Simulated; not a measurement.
# Nudged elastic band run: CH$_{3}$FSi$_{2}$

Input file:

```yaml
crystal:
  periodic: [false, false, false]
  atoms:
    - { symbol: F, position_ang: [0.117522, -1.793792, 0.232624] }
    - { symbol: C, position_ang: [0.777893, -0.665532, 0.572344] }
    - { symbol: Si, position_ang: [0.24314, 0.746458, 1.596093] }
    - { symbol: Si, position_ang: [-0.935739, 0.716299, -0.314626] }
    - { symbol: H, position_ang: [1.823, -0.775277, 0.272765] }
    - { symbol: H, position_ang: [-0.93751, 2.064013, -0.963528] }
    - { symbol: H, position_ang: [-1.088297, -0.29218, -1.395661] }
basis:
  gaussian: { orbitals: def2-mTZVP }
hamiltonian:
  xc: pbe0
  dispersion: d4
neb:
  order_check: false
  images: 7
  f_tol: 0.03
  max_iterations: 60
  final_atoms:
    - { symbol: F, position_ang: [-0.03095114, -2.48666506, 0.29206666] }
    - { symbol: C, position_ang: [0.994619, -1.69985123, 0.52956613] }
    - { symbol: Si, position_ang: [0.59132808, 0.08847161, 0.91525781] }
    - { symbol: Si, position_ang: [-0.79810203, 0.91737057, -0.54477893] }
    - { symbol: H, position_ang: [1.82722842, 0.8802232, 1.12559983] }
    - { symbol: H, position_ang: [-0.6862269, 2.22293497, -1.24347832] }
    - { symbol: H, position_ang: [-1.89788642, 0.07750494, -1.07422218] }
  initial_path:
    images:
      - { positions_ang: [[0.117522, -1.793792, 0.232624], [0.777893, -0.665532, 0.572344], [0.24314, 0.746458, 1.596093], [-0.935739, 0.716299, -0.314626], [1.823, -0.775277, 0.272765], [-0.93751, 2.064013, -0.963528], [-1.088297, -0.29218, -1.395661]] }
      - { positions_ang: [[0.20750174, -1.90199422, 0.68109358], [0.8655965, -0.84196839, 0.71710054], [0.24174422, 0.51068098, 1.23981056], [-1.06482827, 0.77140671, -0.41614679], [1.85578253, -0.65229856, 0.230985], [-0.97164582, 2.14004276, -0.85804901], [-1.13414191, -0.02588027, -1.59478287]] }
      - { positions_ang: [[0.29748149, -2.01019645, 1.12956315], [0.95330001, -1.01840478, 0.86185707], [0.24034844, 0.27490396, 0.88352813], [-1.19391754, 0.82651441, -0.51766758], [1.88856507, -0.52932013, 0.189205], [-1.00578165, 2.21607253, -0.75257002], [-1.17998682, 0.24041945, -1.79390475]] }
      - { positions_ang: [[0.38746123, -2.11839867, 1.57803273], [1.04100351, -1.19484117, 1.00661361], [0.23895267, 0.03912694, 0.52724569], [-1.32300681, 0.88162212, -0.61918837], [1.9213476, -0.40634169, 0.147425], [-1.03991747, 2.29210229, -0.64709103], [-1.22583173, 0.50671918, -1.99302662]] }
      - { positions_ang: [[0.47744098, -2.2266009, 2.02650231], [1.12870702, -1.37127756, 1.15137014], [0.23755689, -0.19665008, 0.17096325], [-1.45209608, 0.93672983, -0.72070917], [1.95413014, -0.28336326, 0.10564499], [-1.0740533, 2.36813206, -0.54161204], [-1.27167664, 0.77301891, -2.1921485]] }
      - { positions_ang: [[0.35034295, -2.29161694, 1.59289339], [1.09518501, -1.45342098, 0.99591914], [0.32599969, -0.12536966, 0.35703689], [-1.28859757, 0.93189002, -0.67672661], [1.92240471, 0.00753336, 0.3606337], [-0.9770967, 2.33183279, -0.71707861], [-1.42822909, 0.59914042, -1.91266692]] }
      - { positions_ang: [[0.22324492, -2.35663298, 1.15928448], [1.06166301, -1.53556439, 0.84046814], [0.41444248, -0.05408924, 0.54311053], [-1.12509906, 0.9270502, -0.63274405], [1.89067928, 0.29842997, 0.61562241], [-0.8801401, 2.29553351, -0.89254518], [-1.58478153, 0.42526192, -1.63318534]] }
      - { positions_ang: [[0.09614689, -2.42164902, 0.72567557], [1.028141, -1.61770781, 0.68501714], [0.50288528, 0.01719118, 0.72918417], [-0.96160054, 0.92221039, -0.58876149], [1.85895385, 0.58932658, 0.87061112], [-0.7831835, 2.25923424, -1.06801175], [-1.74133398, 0.25138343, -1.35370376]] }
      - { positions_ang: [[-0.03095114, -2.48666506, 0.29206666], [0.994619, -1.69985123, 0.52956613], [0.59132808, 0.08847161, 0.91525781], [-0.79810203, 0.91737057, -0.54477893], [1.82722842, 0.8802232, 1.12559983], [-0.6862269, 2.22293497, -1.24347832], [-1.89788642, 0.07750494, -1.07422218]] }
```

Command:

```bash
$ dft run input.yaml --threads 2 --pin off --max-ram 3072MiB --backend cpu --events-out ev --progress --plain --runs-dir out
```

Output, in part (warnings, iteration lines):

```
NEB end point (image 0): max|allowed force component| = 1.291e-2 eV/Å (the criterion of neb.relax_end_points is 1.000e-2)
NEB end point (image 8): max|allowed force component| = 1.391e-2 eV/Å (the criterion of neb.relax_end_points is 1.000e-2)
NEB iter   1: max|band force component| = 1.405e1 eV/Å  barrier→ = 5.1642 eV  barrier← = 3.3398 eV  Δτ_max = 0.2000 Å  (301 SCF iters)
NEB iter   2: max|band force component| = 6.007e0 eV/Å  barrier→ = 3.5453 eV  barrier← = 1.7209 eV  Δτ_max = 0.2000 Å  (248 SCF iters)
NEB iter   3: max|band force component| = 2.419e0 eV/Å  barrier→ = 3.3731 eV  barrier← = 1.5487 eV  Δτ_max = 0.2000 Å  (260 SCF iters)
NEB iter   4: max|band force component| = 2.858e0 eV/Å  barrier→ = 2.8725 eV  barrier← = 1.0481 eV  Δτ_max = 0.1029 Å  (248 SCF iters)
NEB iter   5: max|band force component| = 9.020e-1 eV/Å  barrier→ = 2.6842 eV  barrier← = 0.8598 eV  Δτ_max = 0.2000 Å  (236 SCF iters)
NEB iter   6: max|band force component| = 1.059e0 eV/Å  barrier→ = 2.5834 eV  barrier← = 0.7590 eV  Δτ_max = 0.1007 Å  (241 SCF iters)
NEB iter   7: max|band force component| = 1.394e0 eV/Å  barrier→ = 2.5768 eV  barrier← = 0.7524 eV  Δτ_max = 0.0505 Å  (234 SCF iters)
NEB iter   8: max|band force component| = 1.173e0 eV/Å  barrier→ = 2.5375 eV  barrier← = 0.7131 eV  Δτ_max = 0.0502 Å  (232 SCF iters)
NEB iter   9: max|band force component| = 8.816e-1 eV/Å  barrier→ = 2.5107 eV  barrier← = 0.6863 eV  Δτ_max = 0.0999 Å  (236 SCF iters)
NEB iter  10: max|band force component| = 1.891e0 eV/Å  barrier→ = 2.4715 eV  barrier← = 0.6471 eV  Δτ_max = 0.0499 Å  (230 SCF iters)
NEB iter  11: max|band force component| = 8.541e-1 eV/Å  barrier→ = 2.4434 eV  barrier← = 0.6190 eV  Δτ_max = 0.1014 Å  (237 SCF iters)
NEB iter  12: max|band force component| = 6.899e-1 eV/Å  barrier→ = 2.3686 eV  barrier← = 0.5442 eV  Δτ_max = 0.0510 Å  (234 SCF iters)
NEB iter  13: max|band force component| = 5.013e-1 eV/Å  barrier→ = 2.3198 eV  barrier← = 0.4954 eV  Δτ_max = 0.0504 Å  (222 SCF iters)
NEB iter  14: max|band force component| = 3.097e-1 eV/Å  barrier→ = 2.3263 eV  barrier← = 0.5019 eV  CI = image 6  Δτ_max = 0.0501 Å  (237 SCF iters)
NEB iter  15: max|band force component| = 3.592e-1 eV/Å  barrier→ = 2.3114 eV  barrier← = 0.4870 eV  CI = image 6  Δτ_max = 0.0500 Å  (225 SCF iters)
NEB iter  16: max|band force component| = 4.249e-1 eV/Å  barrier→ = 2.3091 eV  barrier← = 0.4847 eV  CI = image 6  Δτ_max = 0.0501 Å  (219 SCF iters)
NEB iter  17: max|band force component| = 4.852e-1 eV/Å  barrier→ = 2.3128 eV  barrier← = 0.4884 eV  CI = image 6  Δτ_max = 0.1000 Å  (218 SCF iters)
NEB iter  18: max|band force component| = 7.038e-1 eV/Å  barrier→ = 2.3358 eV  barrier← = 0.5114 eV  CI = image 6  Δτ_max = 0.1027 Å  (231 SCF iters)
NEB iter  19: max|band force component| = 2.729e0 eV/Å  barrier→ = 2.3812 eV  barrier← = 0.5568 eV  CI = image 6  Δτ_max = 0.0501 Å  (235 SCF iters)
NEB iter  20: max|band force component| = 9.996e-1 eV/Å  barrier→ = 2.3962 eV  barrier← = 0.5718 eV  CI = image 6  Δτ_max = 0.1005 Å  (224 SCF iters)
NEB iter  21: max|band force component| = 1.114e0 eV/Å  barrier→ = 2.4098 eV  barrier← = 0.5854 eV  CI = image 6  Δτ_max = 0.1989 Å  (228 SCF iters)
NEB iter  22: max|band force component| = 1.767e0 eV/Å  barrier→ = 2.4086 eV  barrier← = 0.5842 eV  CI = image 6  Δτ_max = 0.1009 Å  (237 SCF iters)
NEB iter  23: max|band force component| = 8.590e-1 eV/Å  barrier→ = 2.4069 eV  barrier← = 0.5825 eV  CI = image 6  Δτ_max = 0.1935 Å  (238 SCF iters)
NEB iter  24: max|band force component| = 1.314e0 eV/Å  barrier→ = 2.4061 eV  barrier← = 0.5817 eV  CI = image 6  Δτ_max = 0.0995 Å  (230 SCF iters)
NEB iter  25: max|band force component| = 6.638e-1 eV/Å  barrier→ = 2.4047 eV  barrier← = 0.5803 eV  CI = image 6  Δτ_max = 0.1357 Å  (231 SCF iters)
NEB iter  26: max|band force component| = 2.460e-1 eV/Å  barrier→ = 2.4042 eV  barrier← = 0.5798 eV  CI = image 6  Δτ_max = 0.0836 Å  (225 SCF iters)
NEB iter  27: max|band force component| = 3.570e-1 eV/Å  barrier→ = 2.4038 eV  barrier← = 0.5794 eV  CI = image 6  Δτ_max = 0.0415 Å  (217 SCF iters)
NEB iter  28: max|band force component| = 3.253e-1 eV/Å  barrier→ = 2.4034 eV  barrier← = 0.5790 eV  CI = image 6  Δτ_max = 0.0418 Å  (220 SCF iters)
NEB iter  29: max|band force component| = 2.462e-1 eV/Å  barrier→ = 2.4030 eV  barrier← = 0.5786 eV  CI = image 6  Δτ_max = 0.0418 Å  (221 SCF iters)
NEB iter  30: max|band force component| = 9.598e-2 eV/Å  barrier→ = 2.4025 eV  barrier← = 0.5781 eV  CI = image 6  Δτ_max = 0.0840 Å  (227 SCF iters)
NEB iter  31: max|band force component| = 6.209e-1 eV/Å  barrier→ = 2.4024 eV  barrier← = 0.5780 eV  CI = image 6  Δτ_max = 0.0422 Å  (227 SCF iters)
NEB iter  32: max|band force component| = 3.582e-1 eV/Å  barrier→ = 2.4022 eV  barrier← = 0.5778 eV  CI = image 6  Δτ_max = 0.0418 Å  (229 SCF iters)
NEB iter  33: max|band force component| = 6.910e-1 eV/Å  barrier→ = 2.4017 eV  barrier← = 0.5773 eV  CI = image 6  Δτ_max = 0.0208 Å  (225 SCF iters)
NEB iter  34: max|band force component| = 2.893e-1 eV/Å  barrier→ = 2.4013 eV  barrier← = 0.5769 eV  CI = image 6  Δτ_max = 0.0416 Å  (222 SCF iters)
NEB iter  35: max|band force component| = 1.816e-1 eV/Å  barrier→ = 2.4009 eV  barrier← = 0.5765 eV  CI = image 6  Δτ_max = 0.0417 Å  (217 SCF iters)
NEB iter  36: max|band force component| = 1.463e-1 eV/Å  barrier→ = 2.4005 eV  barrier← = 0.5761 eV  CI = image 6  Δτ_max = 0.0418 Å  (216 SCF iters)
NEB iter  37: max|band force component| = 1.389e-1 eV/Å  barrier→ = 2.4001 eV  barrier← = 0.5757 eV  CI = image 6  Δτ_max = 0.0416 Å  (211 SCF iters)
NEB iter  38: max|band force component| = 3.051e-1 eV/Å  barrier→ = 2.3999 eV  barrier← = 0.5755 eV  CI = image 6  Δτ_max = 0.0208 Å  (211 SCF iters)
NEB iter  39: max|band force component| = 9.818e-2 eV/Å  barrier→ = 2.3997 eV  barrier← = 0.5753 eV  CI = image 6  Δτ_max = 0.0416 Å  (211 SCF iters)
NEB iter  40: max|band force component| = 6.836e-2 eV/Å  barrier→ = 2.3993 eV  barrier← = 0.5749 eV  CI = image 6  Δτ_max = 0.0413 Å  (222 SCF iters)
NEB iter  41: max|band force component| = 8.539e-2 eV/Å  barrier→ = 2.3989 eV  barrier← = 0.5745 eV  CI = image 6  Δτ_max = 0.0207 Å  (217 SCF iters)
NEB iter  42: max|band force component| = 7.095e-2 eV/Å  barrier→ = 2.3986 eV  barrier← = 0.5742 eV  CI = image 6  Δτ_max = 0.0208 Å  (204 SCF iters)
NEB iter  43: max|band force component| = 2.345e-1 eV/Å  barrier→ = 2.3982 eV  barrier← = 0.5738 eV  CI = image 6  Δτ_max = 0.0104 Å  (222 SCF iters)
NEB iter  44: max|band force component| = 1.019e-1 eV/Å  barrier→ = 2.3978 eV  barrier← = 0.5734 eV  CI = image 6  Δτ_max = 0.0208 Å  (196 SCF iters)
NEB iter  45: max|band force component| = 1.867e-1 eV/Å  barrier→ = 2.3974 eV  barrier← = 0.5730 eV  CI = image 6  Δτ_max = 0.0104 Å  (201 SCF iters)
NEB iter  46: max|band force component| = 6.405e-2 eV/Å  barrier→ = 2.3969 eV  barrier← = 0.5725 eV  CI = image 6  Δτ_max = 0.0207 Å  (194 SCF iters)
NEB iter  47: max|band force component| = 4.637e-2 eV/Å  barrier→ = 2.3965 eV  barrier← = 0.5721 eV  CI = image 6  Δτ_max = 0.0208 Å  (197 SCF iters)
NEB iter  48: max|band force component| = 5.152e-2 eV/Å  barrier→ = 2.3961 eV  barrier← = 0.5717 eV  CI = image 6  Δτ_max = 0.0104 Å  (205 SCF iters)
NEB iter  49: max|band force component| = 4.840e-2 eV/Å  barrier→ = 2.3957 eV  barrier← = 0.5713 eV  CI = image 6  Δτ_max = 0.0104 Å  (194 SCF iters)
NEB iter  50: max|band force component| = 1.067e-1 eV/Å  barrier→ = 2.3952 eV  barrier← = 0.5708 eV  CI = image 6  Δτ_max = 0.0052 Å  (196 SCF iters)
NEB iter  51: max|band force component| = 6.081e-2 eV/Å  barrier→ = 2.3950 eV  barrier← = 0.5706 eV  CI = image 6  Δτ_max = 0.0104 Å  (187 SCF iters)
NEB iter  52: max|band force component| = 1.118e-1 eV/Å  barrier→ = 2.3947 eV  barrier← = 0.5703 eV  CI = image 6  Δτ_max = 0.0052 Å  (196 SCF iters)
NEB iter  53: max|band force component| = 4.137e-2 eV/Å  barrier→ = 2.3945 eV  barrier← = 0.5701 eV  CI = image 6  Δτ_max = 0.0104 Å  (187 SCF iters)
NEB iter  54: max|band force component| = 4.090e-2 eV/Å  barrier→ = 2.3940 eV  barrier← = 0.5696 eV  CI = image 6  Δτ_max = 0.0207 Å  (190 SCF iters)
NEB iter  55: max|band force component| = 4.443e-2 eV/Å  barrier→ = 2.3935 eV  barrier← = 0.5691 eV  CI = image 6  Δτ_max = 0.0208 Å  (190 SCF iters)
NEB iter  56: max|band force component| = 4.201e-2 eV/Å  barrier→ = 2.3930 eV  barrier← = 0.5686 eV  CI = image 6  Δτ_max = 0.0208 Å  (197 SCF iters)
NEB iter  57: max|band force component| = 2.517e-1 eV/Å  barrier→ = 2.3923 eV  barrier← = 0.5679 eV  CI = image 6  Δτ_max = 0.0104 Å  (197 SCF iters)
NEB iter  58: max|band force component| = 1.150e-1 eV/Å  barrier→ = 2.3918 eV  barrier← = 0.5674 eV  CI = image 6  Δτ_max = 0.0207 Å  (192 SCF iters)
NEB iter  59: max|band force component| = 2.969e-1 eV/Å  barrier→ = 2.3913 eV  barrier← = 0.5669 eV  CI = image 6  Δτ_max = 0.0104 Å  (212 SCF iters)
NEB iter  60: max|band force component| = 1.621e-1 eV/Å  barrier→ = 2.3907 eV  barrier← = 0.5663 eV  CI = image 6  Δτ_max = 0.0207 Å  (202 SCF iters)
Error: NEB band did not converge after 60 iterations: max|band force component| = 1.62e-1 eV/Å (threshold 3.0e-2); raise `neb.max_iterations` in a new run, which can start from the last band evaluated (`neb.initial_path`, with `crystal.atoms` and `neb.final_atoms` set to its first and last images), …
```

It did not converge within its limit. The band didn't meet its force threshold, so its energies are provisional: the largest band force was still 0.16 eV/Å, and over the last iterations the top stayed at 2.39 eV. The orbitals stay closed-shell, which can raise the energy where a bond breaks towards radicals; this wasn't checked here.

Final band (atoms are numbered from 1 in the order of the input):

| image | path coordinate (Å) | energy (kcal/mol) | C2–H5 (Å) | Si3–H5 (Å) |
| --- | --- | --- | --- | --- |
| 0 | 0.00 | 0.0 | 1.09 | 2.56 |
| 1 | 1.45 | 2.4 | 1.09 | 2.57 |
| 2 | 2.90 | 5.7 | 1.09 | 2.49 |
| 3 | 4.36 | 13.1 | 1.09 | 2.47 |
| 4 | 5.82 | 25.7 | 1.09 | 2.51 |
| 5 | 7.28 | 16.7 | 1.10 | 2.27 |
| 6 | 8.73 | 55.1 | 2.09 | 1.52 |
| 7 | 9.79 | 46.8 | 2.56 | 1.47 |
| 8 | 10.85 | 42.1 | 2.78 | 1.48 |

Time of the run: 4.3 min on 2 threads of AMD EPYC 9R45 (Zen 5) (shared host), peak memory 0.2 GiB.
